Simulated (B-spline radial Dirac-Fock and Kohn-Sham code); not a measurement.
Ac: photoemission with 191 eV photons

System: the free actinium atom, 1s2 2s2 2p6 3s2 3p6 3d10 4s2 4p6 4d10 4f14 5s2 5p6 5d10 6s2 6p6 6d1 7s2.

Calculated with an atomic code on a B-spline grid, using Dirac-Hartree-Slater photoionisation with all multipoles and Dirac-Fock thresholds. The asymmetry parameter β is from the dipole term alone. Kinetic energies are from the vacuum level. Open shells are spread statistically over j, without multiplet splitting.

```
subshell  electrons  binding (eV)  kinetic (eV)  σ (kb)      β
   5p3/2          4         183.0          7.98     405   0.03
   5d3/2          4         91.63         99.37     237   1.75
   5d5/2          6         85.42         105.6     268   1.43
      6s          2         48.07         142.9    32.8   0.95
   6p1/2          2         29.22         161.8    33.7   0.31
   6p3/2          4         22.20         168.8    72.8  -0.20
   6d3/2        0.4          4.39         186.6    1.18   0.51
   6d5/2        0.6          4.20         186.8    1.63   0.00
      7s          2          4.93         186.1    4.09   1.15
```

Branching ratios of the spin-orbit partners (statistical value in brackets): 5d 1.13 (1.50), 6p 2.16 (2.00), 6d 1.38 (1.50).

At such low photon energies correlation between channels can change these cross sections by tens of per cent.

Run: 8.9 s of CPU time on 1 thread of AMD EPYC 7R43 64-Core Processor (shared host), peak memory 0.51 GiB.
